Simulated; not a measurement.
By single points with PBE0-D3(BJ)/def2-SVP it is the lowest of the spin states computed. This state lies 0.83 eV below the relaxed state of multiplicity 3.

## [3]rhombene `c1cc2cc3ccc4cc5cccc6cc7ccc8cc(c1)c2c1c3c4c(c56)c7c81` (charge 0, multiplicity 1)

Computed with PBE0-D3(BJ)/def2-SVP // PBE-D3(BJ)/def2-SVP.

```json
{
  "HOMO": "-5.02 eV",
  "dipole_moment": "0.000 e·Å",
  "LUMO": "-2.71 eV",
  "HOMO–LUMO gap": "2.32 eV",
  "total_energy": "-1149.6772 Ha"
}
```

```xyz
44

C     -4.9204    -2.8424    -0.0040
C     -4.9302    -1.4415    -0.0035
C     -3.7173    -0.7068    -0.0023
C     -3.6896     0.7199    -0.0015
C     -2.4928     1.4355    -0.0003
C     -2.4549     2.8810     0.0008
C     -1.2693     3.5659     0.0021
C      0.0018     2.8766     0.0022
C      1.2196     3.5558     0.0032
C      2.4694     2.8670     0.0030
C      3.7117     3.5508     0.0037
C      4.9204     2.8424     0.0031
C      4.9302     1.4415     0.0019
C      3.7173     0.7068     0.0014
C      3.6896    -0.7199     0.0005
C      2.4928    -1.4355     0.0000
C      2.4549    -2.8810    -0.0006
C      1.2693    -3.5659    -0.0010
C     -0.0018    -2.8766    -0.0011
C     -1.2196    -3.5558    -0.0019
C     -2.4694    -2.8671    -0.0023
C     -3.7117    -3.5508    -0.0033
C     -2.4703    -1.4270    -0.0017
C     -1.2356    -0.7138    -0.0007
C     -1.2344     0.7191     0.0001
C     -0.0063     1.4286     0.0011
C      1.2356     0.7138     0.0011
C      2.4703     1.4270     0.0018
C      1.2344    -0.7191     0.0002
C      0.0063    -1.4286    -0.0005
H     -5.8734    -3.3929    -0.0049
H     -5.8847    -0.8931    -0.0040
H     -4.6458     1.2670    -0.0019
H     -3.4127     3.4241     0.0006
H     -1.2612     4.6669     0.0029
H      1.2234     4.6574     0.0042
H      3.7135     4.6516     0.0047
H      5.8734     3.3929     0.0035
H      5.8848     0.8931     0.0014
H      4.6458    -1.2670     0.0002
H      3.4127    -3.4241    -0.0006
H      1.2612    -4.6669    -0.0014
H     -1.2234    -4.6575    -0.0022
H     -3.7136    -4.6516    -0.0037
```
Charge 0, spin multiplicity 1.
